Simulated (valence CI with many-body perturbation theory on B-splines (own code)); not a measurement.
Values are calculated unless marked as measured or tabulated.
**Ladder of approximations for Ac LXXVII**

Level of theory: valence CI with perturbative core correlation (CI+MBPT): three valence electrons over a frozen Dirac-Fock core [Ne], a basis of 11 s, 11 p, 9 d, 7 f, 5 g, 2 h, 1 i functions for each j, with the one-electron correlation potential Σ1 (screened to all orders), the two-electron term Σ2, the three-electron term Σ3, Breit, model QED; selected single and double excitations, second order for the rest (own B-spline code, finite nucleus).

No measured spectrum was set against this ion. As an estimate, large intervals hold to a few tenths of a per cent, small ones and those within an open d or f shell to about a per cent.

Each rung adds one term. CI alone is the Dirac-Coulomb CI over the frozen core; QED comes last and gives the full result, which names the levels. Energies are above (3s^2 3p1/2) J=1/2 on the same rung, in Ry.

Levels are named by their leading jj configuration (3d3/2^4 stands for four electrons in 3d with j = 3/2), which in mixed levels can hold well under half, so a name can repeat and another be missing. Letters in brackets count levels of one name in rising energy.

```csv
Level,CI alone
(3s 3p1/2^2) J=1/2,16.90
(3s^2 3p3/2) J=3/2,66.32
(3s 3p1/2 3p3/2) J=3/2 [a],80.23
(3s 3p1/2 3p3/2) J=5/2,82.10
(3s 3p1/2 3p3/2) J=3/2 [b],83.76
(3s 3p1/2 3p3/2) J=1/2,84.87
(3s^2 3d3/2) J=3/2,88.68
(3s 3p1/2 3d3/2) J=3/2 [a],99.76
(3p1/2^2 3p3/2) J=3/2,101.18
(3s^2 3d5/2) J=5/2,101.97
(3s 3p1/2 3d3/2) J=5/2,101.92
(3s 3p1/2 3d3/2) J=1/2,104.41
(3s 3p1/2 3d3/2) J=3/2 [b],105.42
(3s 3p1/2 3d5/2) J=5/2 [a],116.22
(3s 3p1/2 3d5/2) J=7/2,117.82
(3s 3p1/2 3d5/2) J=5/2 [b],118.68
```

Task: What do these energies become with core correlation, Breit and QED?

Result: (3s 3p1/2^2) J=1/2 16.84 (-0.060); (3s^2 3p3/2) J=3/2 65.64 (-0.672); (3s 3p1/2 3p3/2) J=3/2 [a] 79.51 (-0.722); (3s 3p1/2 3p3/2) J=5/2 81.26 (-0.844); (3s 3p1/2 3p3/2) J=3/2 [b] 82.93 (-0.830); (3s 3p1/2 3p3/2) J=1/2 84.09 (-0.775); (3s^2 3d3/2) J=3/2 87.71 (-0.970); (3s 3p1/2 3d3/2) J=3/2 [a] 98.80 (-0.957); (3p1/2^2 3p3/2) J=3/2 100.24 (-0.941); (3s^2 3d5/2) J=5/2 100.72 (-1.250); (3s 3p1/2 3d3/2) J=5/2 100.80 (-1.118); (3s 3p1/2 3d3/2) J=1/2 103.39 (-1.024); (3s 3p1/2 3d3/2) J=3/2 [b] 104.37 (-1.047); (3s 3p1/2 3d5/2) J=5/2 [a] 114.93 (-1.291); (3s 3p1/2 3d5/2) J=7/2 116.38 (-1.436); (3s 3p1/2 3d5/2) J=5/2 [b] 117.31 (-1.368).

Task: How does the ionisation energy move along the ladder, and which term matters most?

Result: CI alone 10686, + Σ1 10687, + Σ2 10687, + Σ3 10687, + Breit 10667, + QED 10666 eV. The largest step is Breit, -20 eV. NIST lists 10660 ± 110 eV (theoretical).

The run behind this took 65 s (wall time) on one thread of Intel Xeon 6975P-C (Granite Rapids). The host was shared with other jobs.
